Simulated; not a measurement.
**Nudged elastic band run: BFH$_{6}$N$_{2}$O**

Input file:

```yaml
crystal:
  periodic: [false, false, false]
  atoms:
    - { symbol: B, position_ang: [-0.160583, -0.298207, 0.079802] }
    - { symbol: O, position_ang: [-0.118806, -1.015268, 1.258722] }
    - { symbol: H, position_ang: [-0.999156, -1.222383, 1.61178] }
    - { symbol: "N", position_ang: [1.125367, 0.248119, -0.357911] }
    - { symbol: H, position_ang: [1.948022, -0.185709, 0.070243] }
    - { symbol: H, position_ang: [1.274163, 0.397829, -1.358412] }
    - { symbol: "N", position_ang: [-1.334935, -0.081859, -0.694481] }
    - { symbol: H, position_ang: [-2.265477, -0.2885, -0.334083] }
    - { symbol: H, position_ang: [-1.359526, 0.624975, -1.428248] }
    - { symbol: F, position_ang: [0.330402, 2.435247, 0.872756] }
    - { symbol: H, position_ang: [0.774131, 1.707959, 0.407933] }
basis:
  gaussian: { orbitals: def2-SVP }
hamiltonian:
  xc: pbe
neb:
  order_check: false
  images: 7
  f_tol: 0.2
  max_iterations: 60
  final_atoms:
    - { symbol: B, position_ang: [0.09530333, 0.68007199, -0.54913687] }
    - { symbol: O, position_ang: [-0.2397614, -0.24209871, 2.23175569] }
    - { symbol: H, position_ang: [-0.77195269, -0.32153112, 1.40778377] }
    - { symbol: "N", position_ang: [1.28162112, 0.07463241, -1.02159838] }
    - { symbol: H, position_ang: [1.33546228, -0.90009176, -1.30955432] }
    - { symbol: H, position_ang: [2.1879284, 0.48560071, -0.80340729] }
    - { symbol: "N", position_ang: [-1.19943059, 0.05369845, -0.56217455] }
    - { symbol: H, position_ang: [-1.36684439, -0.82010277, -1.06051881] }
    - { symbol: H, position_ang: [-2.03141, 0.64355278, -0.51672963] }
    - { symbol: F, position_ang: [0.15803796, 1.94338917, -0.04582117] }
    - { symbol: H, position_ang: [-0.23535201, 0.72508184, 2.35750257] }
  initial_path:
    images:
      - { positions_ang: [[-0.160583, -0.298207, 0.079802], [-0.118806, -1.015268, 1.258722], [-0.999156, -1.222383, 1.61178], [1.125367, 0.248119, -0.357911], [1.948022, -0.185709, 0.070243], [1.274163, 0.397829, -1.358412], [-1.334935, -0.081859, -0.694481], [-2.265477, -0.2885, -0.334083], [-1.359526, 0.624975, -1.428248], [0.330402, 2.435247, 0.872756], [0.774131, 1.707959, 0.407933]] }
      - { positions_ang: [[-0.12029463, -0.22346562, 0.0579325], [-0.09472569, -0.77925504, 1.38171664], [-0.98330589, -1.00866331, 1.72483737], [1.18225144, 0.19469596, -0.45950376], [1.91716798, -0.35721187, -0.2091229], [1.40713869, 0.53927151, -1.26849997], [-1.33406612, -0.053775, -0.7207708], [-2.19909589, -0.41393889, -0.43638946], [-1.41313025, 0.68661452, -1.42057936], [0.26364862, 2.20500777, 0.79615996], [0.58801373, 1.53292296, 0.68232078]] }
      - { positions_ang: [[-0.08000626, -0.14872424, 0.036063], [-0.07064538, -0.54324209, 1.50471128], [-0.96745577, -0.79494361, 1.83789474], [1.23913588, 0.14127293, -0.56109652], [1.88631396, -0.52871475, -0.48848879], [1.54011438, 0.68071403, -1.17858795], [-1.33319724, -0.025691, -0.7470606], [-2.13271478, -0.53937777, -0.53869592], [-1.4667345, 0.74825404, -1.41291072], [0.19689525, 1.97476853, 0.71956392], [0.40189646, 1.35788692, 0.95670856]] }
      - { positions_ang: [[-0.03971789, -0.07398286, 0.0141935], [-0.04656507, -0.30722913, 1.62770592], [-0.95160566, -0.58122392, 1.95095211], [1.29602032, 0.08784989, -0.66268929], [1.85545994, -0.70021762, -0.76785469], [1.67309007, 0.82215654, -1.08867592], [-1.33232835, 0.002393, -0.77335041], [-2.06633367, -0.66481666, -0.64100238], [-1.52033875, 0.80989356, -1.40524207], [0.13014187, 1.7445293, 0.64296788], [0.21577919, 1.18285088, 1.23109634]] }
      - { positions_ang: [[0.00057048, 0.00075852, -0.007676], [-0.02248476, -0.07121617, 1.75070055], [-0.93575555, -0.36750422, 2.06400948], [1.35290476, 0.03442686, -0.76428205], [1.82460592, -0.87172049, -1.04722059], [1.80606577, 0.96359906, -0.99876389], [-1.33145947, 0.030477, -0.79964021], [-1.99995256, -0.79025554, -0.74330884], [-1.573943, 0.87153308, -1.39757343], [0.0633885, 1.51429007, 0.56637184], [0.02966192, 1.00781484, 1.50548413]] }
      - { positions_ang: [[0.02425369, 0.17058689, -0.14304122], [-0.07680392, -0.11393681, 1.87096434], [-0.89480483, -0.35601095, 1.89995306], [1.33508385, 0.04447825, -0.82861113], [1.70232001, -0.87881331, -1.11280402], [1.90153142, 0.84409947, -0.94992474], [-1.29845225, 0.03628236, -0.74027379], [-1.84167552, -0.79771735, -0.82261133], [-1.68830975, 0.81453801, -1.17736248], [0.08705086, 1.62156484, 0.41332359], [-0.03659157, 0.93713159, 1.71848874]] }
      - { positions_ang: [[0.0479369, 0.34041526, -0.27840644], [-0.13112308, -0.15665744, 1.99122812], [-0.85385412, -0.34451767, 1.73589663], [1.31726294, 0.05452964, -0.89294021], [1.5800341, -0.88590613, -1.17838746], [1.99699708, 0.72459989, -0.90108559], [-1.26544503, 0.04208772, -0.68090738], [-1.68339847, -0.80517916, -0.90191383], [-1.8026765, 0.75754293, -0.95715153], [0.11071323, 1.72883962, 0.26027533], [-0.10284505, 0.86644834, 1.93149335]] }
      - { positions_ang: [[0.07162012, 0.51024362, -0.41377166], [-0.18544224, -0.19937807, 2.1114919], [-0.81290341, -0.33302439, 1.5718402], [1.29944203, 0.06458103, -0.9572693], [1.45774819, -0.89299894, -1.24397089], [2.09246274, 0.6051003, -0.85224644], [-1.23243781, 0.04789308, -0.62154096], [-1.52512143, -0.81264096, -0.98121632], [-1.91704325, 0.70054786, -0.73694058], [0.13437559, 1.83611439, 0.10722708], [-0.16909853, 0.79576509, 2.14449796]] }
      - { positions_ang: [[0.09530333, 0.68007199, -0.54913687], [-0.2397614, -0.24209871, 2.23175569], [-0.77195269, -0.32153112, 1.40778377], [1.28162112, 0.07463241, -1.02159838], [1.33546228, -0.90009176, -1.30955432], [2.1879284, 0.48560071, -0.80340729], [-1.19943059, 0.05369845, -0.56217455], [-1.36684439, -0.82010277, -1.06051881], [-2.03141, 0.64355278, -0.51672963], [0.15803796, 1.94338917, -0.04582117], [-0.23535201, 0.72508184, 2.35750257]] }
```

Launched with:

```bash
$ dft run input.yaml --threads 2 --pin off --max-ram 3072MiB --backend cpu --events-out ev --progress --plain --runs-dir out
```

Output, in part (warnings, iteration lines, the closing report on the highest movable image, with atoms numbered from 0):

```
NEB end point (image 0): max|allowed force component| = 1.983e-2 eV/Å (the criterion of neb.relax_end_points is 4.000e-2)
NEB end point (image 8): max|allowed force component| = 1.980e-2 eV/Å (the criterion of neb.relax_end_points is 4.000e-2)
NEB iter   1: max|band force component| = 3.343e1 eV/Å  barrier→ = 5.7444 eV  barrier← = 5.8812 eV  Δτ_max = 0.2000 Å  (249 SCF iters)
NEB iter   2: max|band force component| = 1.848e0 eV/Å  barrier→ = 1.9857 eV  barrier← = 2.1226 eV  Δτ_max = 0.2000 Å  (232 SCF iters)
NEB iter   3: max|band force component| = 1.062e0 eV/Å  barrier→ = 1.6912 eV  barrier← = 1.8280 eV  Δτ_max = 0.1978 Å  (228 SCF iters)
NEB iter   4: max|band force component| = 1.236e0 eV/Å  barrier→ = 1.5875 eV  barrier← = 1.7243 eV  Δτ_max = 0.1011 Å  (215 SCF iters)
NEB iter   5: max|band force component| = 6.067e-1 eV/Å  barrier→ = 1.4787 eV  barrier← = 1.6155 eV  Δτ_max = 0.1003 Å  (198 SCF iters)
NEB iter   6: max|band force component| = 4.179e-1 eV/Å  barrier→ = 1.3952 eV  barrier← = 1.5320 eV  CI = image 4  Δτ_max = 0.1006 Å  (197 SCF iters)
NEB iter   7: max|band force component| = 4.688e-1 eV/Å  barrier→ = 1.3499 eV  barrier← = 1.4867 eV  CI = image 4  Δτ_max = 0.1003 Å  (195 SCF iters)
NEB iter   8: max|band force component| = 3.859e-1 eV/Å  barrier→ = 1.3126 eV  barrier← = 1.4495 eV  CI = image 4  Δτ_max = 0.2000 Å  (197 SCF iters)
NEB iter   9: max|band force component| = 4.410e-1 eV/Å  barrier→ = 1.2581 eV  barrier← = 1.3949 eV  CI = image 4  Δτ_max = 0.0999 Å  (194 SCF iters)
NEB iter  10: max|band force component| = 4.715e-1 eV/Å  barrier→ = 1.2409 eV  barrier← = 1.3778 eV  CI = image 4  Δτ_max = 0.0500 Å  (199 SCF iters)
NEB iter  11: max|band force component| = 4.016e-1 eV/Å  barrier→ = 1.2325 eV  barrier← = 1.3693 eV  CI = image 4  Δτ_max = 0.0504 Å  (201 SCF iters)
NEB iter  12: max|band force component| = 4.636e-1 eV/Å  barrier→ = 1.2239 eV  barrier← = 1.3607 eV  CI = image 4  Δτ_max = 0.0999 Å  (202 SCF iters)
NEB iter  13: max|band force component| = 5.186e-1 eV/Å  barrier→ = 1.2088 eV  barrier← = 1.3457 eV  CI = image 4  Δτ_max = 0.1983 Å  (197 SCF iters)
NEB iter  14: max|band force component| = 5.486e-1 eV/Å  barrier→ = 1.1924 eV  barrier← = 1.3293 eV  CI = image 4  Δτ_max = 0.1003 Å  (207 SCF iters)
NEB iter  15: max|band force component| = 5.126e-1 eV/Å  barrier→ = 1.1724 eV  barrier← = 1.3092 eV  CI = image 4  Δτ_max = 0.0995 Å  (196 SCF iters)
NEB iter  16: max|band force component| = 4.085e-1 eV/Å  barrier→ = 1.1495 eV  barrier← = 1.2864 eV  CI = image 4  Δτ_max = 0.0996 Å  (196 SCF iters)
NEB iter  17: max|band force component| = 3.099e-1 eV/Å  barrier→ = 1.1249 eV  barrier← = 1.2617 eV  CI = image 4  Δτ_max = 0.1005 Å  (198 SCF iters)
NEB iter  18: max|band force component| = 3.178e-1 eV/Å  barrier→ = 1.1005 eV  barrier← = 1.2373 eV  CI = image 4  Δτ_max = 0.0997 Å  (197 SCF iters)
NEB iter  19: max|band force component| = 5.906e-1 eV/Å  barrier→ = 1.0802 eV  barrier← = 1.2170 eV  CI = image 4  Δτ_max = 0.0500 Å  (197 SCF iters)
NEB iter  20: max|band force component| = 3.916e-1 eV/Å  barrier→ = 1.0731 eV  barrier← = 1.2100 eV  CI = image 4  Δτ_max = 0.0501 Å  (200 SCF iters)
NEB iter  21: max|band force component| = 3.724e-1 eV/Å  barrier→ = 1.0678 eV  barrier← = 1.2046 eV  CI = image 4  Δτ_max = 0.0997 Å  (198 SCF iters)
NEB iter  22: max|band force component| = 3.755e-1 eV/Å  barrier→ = 1.0561 eV  barrier← = 1.1930 eV  CI = image 4  Δτ_max = 0.1977 Å  (197 SCF iters)
NEB iter  23: max|band force component| = 2.247e-1 eV/Å  barrier→ = 1.0356 eV  barrier← = 1.1724 eV  CI = image 4  Δτ_max = 0.1360 Å  (203 SCF iters)
NEB iter  24: max|band force component| = 1.943e-1 eV/Å  barrier→ = 1.0151 eV  barrier← = 1.1519 eV  CI = image 4  Δτ_max = 0.0000 Å  (399 SCF iters)
Total energy: -8504.87386931 eV, -312.5483498865 hartree
Atom 0 at     0.005672     0.241015    -0.018343 Å, force    -0.065667     0.109252    -0.042951 eV/Å
Atom 1 at     0.124289    -0.433696     1.407596 Å, force     0.037478    -0.090267     0.106792 eV/Å
Atom 2 at    -0.719237    -0.921725     1.496333 Å, force    -0.017393     0.010107     0.000041 eV/Å
Atom 3 at     1.238634     0.142559    -0.722433 Å, force    -0.093019    -0.177927     0.073826 eV/Å
Atom 4 at     2.092212    -0.155915    -0.256399 Å, force     0.054532     0.022372    -0.049833 eV/Å
Atom 5 at     1.328904     0.329382    -1.715985 Å, force     0.057533     0.117247    -0.019695 eV/Å
Atom 6 at    -1.308524     0.090709    -0.634457 Å, force     0.035341    -0.068723     0.017422 eV/Å
Atom 7 at    -1.964375     0.858994    -0.478786 Å, force    -0.012107     0.000436    -0.003790 eV/Å
Atom 8 at    -1.327761    -0.202546    -1.612374 Å, force    -0.009951     0.020519    -0.012168 eV/Å
Atom 9 at    -0.188522     1.693297     0.992268 Å, force     0.031990     0.040928    -0.022812 eV/Å
Atom 10 at    -0.067690     0.680129     1.670680 Å, force    -0.018737     0.016054    -0.046833 eV/Å
Dipole moment:    -0.083899    -0.309013    -0.199416 e Å
```

The run converged. The threshold of 0.2 eV/Å is loose, so the images may lie well off the minimum-energy path. The profile has 3 maxima (images 1, 4, 7) with wells between them (images 3, 6): this band takes more than one step, which may be the mechanism or a detour left from its start path. The order of the point at the top wasn't checked. The orbitals stay closed-shell, which can raise the energy where a bond breaks towards radicals; this wasn't checked here.

Final band (atoms are numbered from 1 in the order of the input):

```tsv
image	path coordinate (Å)	energy (eV)	B1–O2 (Å)	F10–H11 (Å)	B1–F10 (Å)
0	0.00	0.00	1.38	0.97	2.89
1	1.04	0.14	1.38	0.95	2.81
2	2.08	0.14	1.42	0.95	2.85
3	3.12	0.14	1.43	0.96	2.74
4	4.17	1.02	1.58	1.23	1.78
5	5.97	0.17	2.63	2.11	1.38
6	7.78	-0.01	3.09	1.97	1.38
7	9.59	0.38	2.87	2.02	1.38
8	11.40	-0.14	2.95	2.72	1.36
```

Run time: 2.3 min on 2 threads of Intel(R) Xeon(R) 6975P-C (Granite Rapids) (shared host), peak memory 0.15 GiB.
